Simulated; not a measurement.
`C#COC=O` + `C#[C][GaH][CH3]` → `C#[C][Ga]([CH3])[C]#C` + `O=CO`  (formal exchange of groups at a C–O bond)

Calculated with an electronic-structure code (gas phase, PBE0-D4/def2-TZVP geometries, no zero-point term in ΔE). CCSD(T)/CBS is the MP2 limit (def2-TZVPP, def2-QZVPP) plus CCSD(T) − MP2 in def2-TZVPP, frozen cores. This one scheme is used for every species. DFT in def2-TZVPP. B3LYP here is the variant with VWN-RPA as its local correlation; programs differ in this. HSE06 is defined as in plane-wave codes. For Ga outer-core shells are correlated without core-valence functions, which leaves a few kJ/mol of doubt a bond. Scalar relativity is left out up to krypton. Each species was taken in one conformer, which may not be the lowest.

| level | ΔE (kJ/mol) | difference from CCSD(T)/CBS |
| --- | --- | --- |
| LDA (SPW92) | -133.7 | 38.0 |
| PBE-D4 | -147.0 | 24.7 |
| r2SCANh-D4 | -157.8 | 13.9 |
| HSE06-D4 | -154.4 | 17.3 |
| BHLYP-D4 | -162.0 | 9.7 |
| CAM-B3LYP-D4 | -153.8 | 17.9 |
| B2PLYP | -162.5 | 9.2 |
| B3LYP | -152.4 | 19.3 |
| BHLYP | -159.2 | 12.5 |
| LC-ωPBE | -154.2 | 17.5 |
| CCSD/def2-SVP | -155.2 | 16.5 |
| MP2/def2-TZVPP | -177.1 | -5.4 |
| CCSD/def2-TZVPP | -171.4 | 0.3 |
| MP2/def2-QZVPP | -176.9 | -5.2 |
| HF/CBS(def2) | -166.5 | 5.2 |
| CCSD/CBS(def2) | -171.7 | 0.0 |
| CCSD(T)/CBS | -171.7 | 0 |

Largest T1 diagnostic among the species: 0.016.

From BLYP to BHLYP (50 % exact exchange), in def2-TZVPP and without D4, ΔE moves by −11.8 kJ/mol. At CCSD(T), def2-SVP lies +16.9 kJ/mol from the extrapolated value and def2-TZVPP +0.2 kJ/mol. Leaving LDA and LC-ωPBE aside and taking each functional with its dispersion term where it has one, the values, not all of them listed here, spread over 18.7 kJ/mol, from PBE-QIDH to PBE-D4. LDA lies +12.3 kJ/mol from PBE without D4.

CCSD(T)/CBS has its own doubt, a few kJ/mol and more with outer-core shells, so smaller differences from it don't rank the levels.

Wall times of runs on species here (5 to 11 atoms): PBE-D4/def2-TZVPP single point (4 runs), 1.4 to 4 s each on 2 to 4 threads; CAM-B3LYP-D4/def2-TZVPP single point (4 runs), 1.9 to 4.9 s each on 2 to 4 threads; MP2/def2-QZVPP single point (2 runs), 15 to 32 s each on 4 threads; CCSD(T)/def2-QZVPP single point (2 runs), 11 s to 8 min each on 2 threads, plus one NVIDIA H100 GPU for one of the runs. They ran on AMD EPYC or Arm Neoverse V1 (where recorded). Some hosts and some GPUs were shared with other jobs. The program was a development build.
